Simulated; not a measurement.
Hs5+, configuration [Rn] 5f14 6d3.

Method: non-relativistic Kohn-Sham, r2SCAN, spin-polarised, spherical densities, point nucleus; open shells are filled with parallel spins first (spin-orbit coupling, left out, can overturn this in heavy ions); meta-GGA in the generalised Kohn-Sham scheme; relativity is left out, which matters for an element this heavy; computed with a radial shooting solver on a logarithmic mesh with Libxc functionals.

Energy parts (hartree):
total: -37554.5746
kinetic: 37548.3341
electron-nucleus: -88851.1953
Hartree: 14313.5501
exchange-correlation: -565.2635

Orbitals (lengths in bohr, moments of r in powers of bohr; <r^-3> diverges for s and p1/2):
[
 {"orbital": "1s up", "occ.": "1", "eigenvalue (hartree)": "-5156.889", "<1/r>": "107.4", "<r>": "0.01399", "<r^-3>": "-", "<r^4>": "1.718e-07"},
 {"orbital": "1s down", "occ.": "1", "eigenvalue (hartree)": "-5156.889", "<1/r>": "107.4", "<r>": "0.01399", "<r^-3>": "-", "<r^4>": "1.718e-07"},
 {"orbital": "2s up", "occ.": "1", "eigenvalue (hartree)": "-927.2063", "<1/r>": "25.66", "<r>": "0.05819", "<r^-3>": "-", "<r^4>": "0.00002619"},
 {"orbital": "2s down", "occ.": "1", "eigenvalue (hartree)": "-927.1978", "<1/r>": "25.66", "<r>": "0.05819", "<r^-3>": "-", "<r^4>": "0.00002619"},
 {"orbital": "2p up", "occ.": "3", "eigenvalue (hartree)": "-901.6322", "<1/r>": "25.70", "<r>": "0.04899", "<r^-3>": "46400", "<r^4>": "0.00001609"},
 {"orbital": "2p down", "occ.": "3", "eigenvalue (hartree)": "-901.6261", "<1/r>": "25.70", "<r>": "0.04899", "<r^-3>": "46400", "<r^4>": "0.00001609"},
 {"orbital": "3s up", "occ.": "1", "eigenvalue (hartree)": "-248.5186", "<1/r>": "10.26", "<r>": "0.1431", "<r^-3>": "-", "<r^4>": "0.0008011"},
 {"orbital": "3s down", "occ.": "1", "eigenvalue (hartree)": "-248.5170", "<1/r>": "10.26", "<r>": "0.1431", "<r^-3>": "-", "<r^4>": "0.0008011"},
 {"orbital": "3p up", "occ.": "3", "eigenvalue (hartree)": "-235.5883", "<1/r>": "10.22", "<r>": "0.1352", "<r^-3>": "10890", "<r^4>": "0.0006842"},
 {"orbital": "3p down", "occ.": "3", "eigenvalue (hartree)": "-235.5868", "<1/r>": "10.22", "<r>": "0.1352", "<r^-3>": "10890", "<r^4>": "0.0006842"},
 {"orbital": "3d up", "occ.": "5", "eigenvalue (hartree)": "-211.4436", "<1/r>": "10.19", "<r>": "0.1164", "<r^-3>": "2012", "<r^4>": "0.0004227"},
 {"orbital": "3d down", "occ.": "5", "eigenvalue (hartree)": "-211.4394", "<1/r>": "10.19", "<r>": "0.1164", "<r^-3>": "2012", "<r^4>": "0.0004227"},
 {"orbital": "4s up", "occ.": "1", "eigenvalue (hartree)": "-70.17074", "<1/r>": "4.807", "<r>": "0.2965", "<r^-3>": "-", "<r^4>": "0.01371"},
 {"orbital": "4s down", "occ.": "1", "eigenvalue (hartree)": "-70.16888", "<1/r>": "4.807", "<r>": "0.2965", "<r^-3>": "-", "<r^4>": "0.01371"},
 {"orbital": "4p up", "occ.": "3", "eigenvalue (hartree)": "-63.84157", "<1/r>": "4.734", "<r>": "0.2938", "<r^-3>": "3049", "<r^4>": "0.01365"},
 {"orbital": "4p down", "occ.": "3", "eigenvalue (hartree)": "-63.83884", "<1/r>": "4.734", "<r>": "0.2937", "<r^-3>": "3049", "<r^4>": "0.01365"},
 {"orbital": "4d up", "occ.": "5", "eigenvalue (hartree)": "-51.97185", "<1/r>": "4.601", "<r>": "0.2855", "<r^-3>": "528.3", "<r^4>": "0.01310"},
 {"orbital": "4d down", "occ.": "5", "eigenvalue (hartree)": "-51.96715", "<1/r>": "4.601", "<r>": "0.2855", "<r^-3>": "528.3", "<r^4>": "0.01310"},
 {"orbital": "4f up", "occ.": "7", "eigenvalue (hartree)": "-35.32567", "<1/r>": "4.412", "<r>": "0.2646", "<r^-3>": "147.5", "<r^4>": "0.01089"},
 {"orbital": "4f down", "occ.": "7", "eigenvalue (hartree)": "-35.32080", "<1/r>": "4.412", "<r>": "0.2646", "<r^-3>": "147.5", "<r^4>": "0.01089"},
 {"orbital": "5s up", "occ.": "1", "eigenvalue (hartree)": "-18.11965", "<1/r>": "2.334", "<r>": "0.5869", "<r^-3>": "-", "<r^4>": "0.2042"},
 {"orbital": "5s down", "occ.": "1", "eigenvalue (hartree)": "-18.11061", "<1/r>": "2.332", "<r>": "0.5871", "<r^-3>": "-", "<r^4>": "0.2044"},
 {"orbital": "5p up", "occ.": "3", "eigenvalue (hartree)": "-15.39315", "<1/r>": "2.249", "<r>": "0.6028", "<r^-3>": "820.9", "<r^4>": "0.2328"},
 {"orbital": "5p down", "occ.": "3", "eigenvalue (hartree)": "-15.38448", "<1/r>": "2.248", "<r>": "0.6029", "<r^-3>": "819.9", "<r^4>": "0.2328"},
 {"orbital": "5d up", "occ.": "5", "eigenvalue (hartree)": "-10.47217", "<1/r>": "2.067", "<r>": "0.6422", "<r^-3>": "126.0", "<r^4>": "0.3194"},
 {"orbital": "5d down", "occ.": "5", "eigenvalue (hartree)": "-10.46309", "<1/r>": "2.067", "<r>": "0.6421", "<r^-3>": "125.9", "<r^4>": "0.3185"},
 {"orbital": "5f up", "occ.": "7", "eigenvalue (hartree)": "-4.31545", "<1/r>": "1.702", "<r>": "0.7604", "<r^-3>": "25.10", "<r^4>": "0.7689"},
 {"orbital": "5f down", "occ.": "7", "eigenvalue (hartree)": "-4.29833", "<1/r>": "1.707", "<r>": "0.7570", "<r^-3>": "25.25", "<r^4>": "0.7456"},
 {"orbital": "6s up", "occ.": "1", "eigenvalue (hartree)": "-4.44104", "<1/r>": "1.030", "<r>": "1.256", "<r^-3>": "-", "<r^4>": "4.277"},
 {"orbital": "6s down", "occ.": "1", "eigenvalue (hartree)": "-4.36132", "<1/r>": "1.041", "<r>": "1.246", "<r^-3>": "-", "<r^4>": "4.147"},
 {"orbital": "6p up", "occ.": "3", "eigenvalue (hartree)": "-3.57590", "<1/r>": "0.9450", "<r>": "1.358", "<r^-3>": "149.1", "<r^4>": "5.970"},
 {"orbital": "6p down", "occ.": "3", "eigenvalue (hartree)": "-3.48205", "<1/r>": "0.9567", "<r>": "1.346", "<r^-3>": "154.3", "<r^4>": "5.765"},
 {"orbital": "6d up", "occ.": "3", "eigenvalue (hartree)": "-2.20332", "<1/r>": "0.7632", "<r>": "1.656", "<r^-3>": "16.69", "<r^4>": "13.90"},
 {"orbital": "6d down", "occ.": "0", "eigenvalue (hartree)": "-2.07999", "<1/r>": "0.7742", "<r>": "1.641", "<r^-3>": "17.45", "<r^4>": "13.66"}
]

The highest occupied level is 6d up at -59.956 eV. Spin moment in Bohr magnetons: 3. The spin density at the nucleus is -4.471 e/bohr^3 (1s 0.008, 2s -0.274, 3s -0.333, 4s 0.211, 5s 1.093, 6s -5.176). For comparison, the ionisation energy in NIST's Atomic Spectra Database is 64.0 eV (semi-empirical). In exact Kohn-Sham theory the highest level is minus the ionisation energy, but local and semilocal functionals leave it too shallow, through self-interaction and a potential that decays too fast; potentials with the right tail come closer.

Timing: the run behind this took 0.26 s on one thread (processor not recorded).
